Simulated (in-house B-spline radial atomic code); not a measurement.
Ionisation energies with and without relativity, with size and susceptibility from the Dirac run. Dirac energy differences include first-order Breit, QED and recoil terms. NIST's values go from ground level to ground level; the uncertainty of those that are theory runs from under 0.1 % in few-electron ions to several per cent in heavy many-electron ones. Computed with a B-spline radial code for spherical atoms: non-relativistic Hartree-Fock and Dirac-Hartree-Fock, averages of the configuration (point nuclei without relativity, finite nuclei with it).

For ions that NIST doesn't list, the configuration is carried over from the isoelectronic series.

| ion | configuration | configuration after | ionisation non-relativistic (eV) | ionisation Dirac Breit and QED (eV) | tabulated value (eV) | tabulated kind | radius at density 0.001 (bohr) | diamagnetic susceptibility (10⁻⁶ cm³/mol) |
| --- | --- | --- | --- | --- | --- | --- | --- | --- |
| C3+ | [He] 2s1 | 1s2 | 64.35 | 64.37 | 64.49352 | measured | 2.45 | -1.6652 |
| N3+ | [He] 2s2 | [He] 2s1 | ? | ? | ? | measured | ? | ? |
| Zn3+ | [Ar] 3d9 | [Ar] 3d8 | 59.47 | 59.03 | 59.573 | measured | 2.546 | -9.8507 |
| Nb3+ | [Kr] 4d2 | [Kr] 4d1 | 36.26 | 35.80 | 37.611 | measured | 3.288 | -20.015 |
| Xe3+ | [Kr] 4d10 5s2 5p3 | [Kr] 4d10 5s2 5p2 | 41.17 | 41.46 | 42.2 | measured | 3.665 | -29.072 |
| Lu3+ | [Xe] 4f14 | [Xe] 4f13 | 48.18 | 41.91 | 45.249 | semi-empirical | 3.037 | -25.004 |
| W3+ | [Xe] 4f14 5d3 | [Xe] 4f14 5d2 | 37.14 | 36.00 | 38.2 | semi-empirical | 3.415 | -28.32 |
| Pb3+ | [Xe] 4f14 5d10 6s1 | [Xe] 4f14 5d10 | 35.88 | 40.51 | 42.33256 | measured | 3.402 | -31.236 |
| Rn3+ | [Xe] 4f14 5d10 6s2 6p3 | [Xe] 4f14 5d10 6s2 6p2 | 38.03 | 39.04 | 36.9 | tabulated theory | 3.802 | -38.722 |
| Cf3+ | [Rn] 5f9 | [Rn] 5f8 | 46.51 | 37.42 | 37.7 | semi-empirical | 3.367 | -38.792 |
| Fm3+ | [Rn] 5f11 | [Rn] 5f10 | 49.58 | 39.64 | 39.3 | semi-empirical | 3.299 | -37.882 |
| Bh3+ | [Rn] 5f14 6d4 | [Rn] 5f14 6d3 | ? | ? | ? | semi-empirical | ? | ? |
| Fl3+ | [Rn] 5f14 6d10 7s1 | [Rn] 5f14 6d9 7s1 | ? | ? | - | - | ? | ? |
| Ts3+ | [Rn] 5f14 6d10 7s2 7p2 | [Rn] 5f14 6d10 7s2 7p1 | 32.54 | 35.13 | - | - | 3.93 | -50.163 |

(1) Fill in the row of N3+.

(2) Fill in the row of Bh3+.

(3) Fill in the row of Fl3+.

Answers

(1) ionisation non-relativistic (eV): 74.98; ionisation Dirac Breit and QED (eV): 75.02; tabulated value (eV): 77.4735; radius at density 0.001 (bohr): 2.421; diamagnetic susceptibility (10⁻⁶ cm³/mol): -2.4047.

(2) ionisation non-relativistic (eV): 37.08; ionisation Dirac Breit and QED (eV): 34.98; tabulated value (eV): 37.3; radius at density 0.001 (bohr): 3.653; diamagnetic susceptibility (10⁻⁶ cm³/mol): -41.555.

(3) ionisation non-relativistic (eV): 53.76; ionisation Dirac Breit and QED (eV): 49.34; radius at density 0.001 (bohr): 3.498; diamagnetic susceptibility (10⁻⁶ cm³/mol): -44.161.

Timing: 56 timed runs behind this needed 0.01 to 2.4 s of wall time each (median 0.21 s), on one thread (processor not recorded).
